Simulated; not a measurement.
Values are calculated unless marked as measured or tabulated.
Initial-state core-level shifts of the seaborgium ion Sg+ when its valence configuration changes from [Rn] 5f14 6d3 7s2. Code: a radial shooting solver on a logarithmic mesh with Libxc functionals. Model: Dirac Kohn-Sham, PBE, spin-unpolarised, spherical densities, finite nucleus; open shells fill j = l - 1/2 first; Fermi nuclear charge, rms radius 5.97 fm (estimated from 0.836 A^(1/3) + 0.57 fm). Shifts are changes of the shell-averaged eigenvalues in eV (positive: less bound); the change of the density at the nucleus, which sets a Mossbauer isomer shift, is in e/bohr^3, on a base of 2.053e+07.

valence,2s,2p,4p,4f,density at nucleus
5f12 6d5 7s2,-14.565,-14.531,-15.507,-15.637,+1114
5f14 6d4 7s1,+1.870,+1.871,+1.835,+1.834,-888
5f12 6d5 7s1.5 7p0.5,-15.124,-15.090,-16.071,-16.201,+728
5f11 6d5 7s2 7p1,-25.373,-25.319,-26.773,-26.977,+2006
5f12 6d5 7s0.5 7p1.5,-16.212,-16.176,-17.170,-17.300,-71
5f12 6d5 7s1 7p1,-15.673,-15.638,-16.625,-16.755,+333
5f11 6d5 7s1 7p2,-26.433,-26.377,-27.845,-28.049,+1132
5f13 6d4 7s2,-6.959,-6.942,-7.437,-7.499,+533
5f14 6d2 7s2 7p1,-3.176,-3.175,-3.136,-3.134,+282

Cost: 10 timed runs behind this took 0.19 to 0.21 s of wall time each (median 0.21 s), on one thread of Arm Neoverse V2. The hosts were shared with other jobs, which can slow a run.
